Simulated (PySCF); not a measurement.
Magnetic shielding above rings: a mixed set.

Probes without a nucleus sit at each ring's centroid and 1 Å off its mean plane on both sides; NICS is minus the shielding there, NICSzz its component along the normal. Level: GIAO PBE0/pcSseg-1 (PySCF, non-relativistic, gas phase) on the GFN2-xTB geometries, one conformer each. Atom numbers follow the mapped SMILES.

Question: Order these rings by mean NICS(1)zz, lowest (most negative) first (ppm).
A. ring C3–N4–N5–S6–C7 in `[CH3:1][CH2:2][c:3]1[n:4][n:5][s:6][c:7]1[CH3:8]`
B. ring Si3–C4–C5–C6–C7 in `[CH3:1][CH2:2][Si@H:3]1[CH:4]=[CH:5][CH:6]=[C:7]1[CH2:8][F:9]`
C. ring C5–C6–C7–Si8 in `[CH:1]#[C:2][CH2:3][S:4][C@@H:5]1[CH2:6][CH2:7][Si@H:8]1[C:9]#[N:10]`
D. ring C2–P3–C4–P5–C6–P7 in `[CH3:1][c:2]1[p:3][cH:4][p:5][cH:6][p:7]1`
E. ring C3–C4–C6–O8–C9 in `[CH:1]#[C:2][C:3]1=[C:4]([F:5])[C:6](=[O:7])[O:8][CH2:9]1`
F. ring C2–P3–C4 in `[CH3:1][C@@H:2]1[PH2+:3][C@@H:4]1[CH3:5]` (charge +1)
G. ring C4–C5–P6–C7–C8–N10 in `[CH3:1][C:2](=[O:3])[c:4]1[cH:5][p:6][cH:7][c:8]([CH3:9])[n:10]1`

Answer: A (-29.7), G (-25.1), D (-23.5), F (-21.0), E (-6.2), B (2.3), C (5.2).

```tsv
SMILES	ring	NICS(0)	NICS(1)	NICS(1)zz	HOMA	rms pucker (Å)	ring atoms with four or more neighbours
CCc1nnsc1C	5-membered ring with 2 N and S; formal bonds all aromatic	-11.3	-12.8	-29.7	–	0.00	0
CC(=O)c1cpcc(C)n1	6-membered ring with N and P; formal bonds all aromatic	-6.0	-10.5	-25.1	0.95	0.00	0
Cc1pcpcp1	6-membered ring with 3 P; formal bonds all aromatic	-6.0	-9.6	-23.5	0.84	0.01	0
C[C@@H]1[PH2+][C@@H]1C	3-membered ring with P; formal bonds all single	-46.2	-9.4	-21.0	–	0.00	3
C#CC1=C(F)C(=O)OC1	5-membered ring with O; formal bonds 1 double, 4 single	-7.0	-4.4	-6.2	–	0.00	1
CC[Si@H]1C=CC=C1CF	5-membered ring with Si; formal bonds 2 double, 3 single	1.3	-1.4	2.3	–	0.00	1
C#CCS[C@@H]1CC[Si@H]1C#N	4-membered ring with Si; formal bonds all single	0.6	-0.6	5.2	–	0.07	4
```

NICS(0) gives another order. The isotropic NICS(1) gives the same order. HOMA uses Krygowski's 1993 parameters; it is left out where a ring has a four-coordinate atom, a triple bond, no multiple bond or a kind of bond without parameters. NICS(1) and NICS(1)zz are means over the two faces.

Run times: 7 timed runs behind this (PBE0/pcSseg-1 NMR shielding; inputs of 12 to 20 atoms) needed 15 s to 2.2 min of wall time each (median 41 s), on one thread of various Arm Neoverse and Intel Xeon processors (where recorded). Some hosts were shared with other jobs.
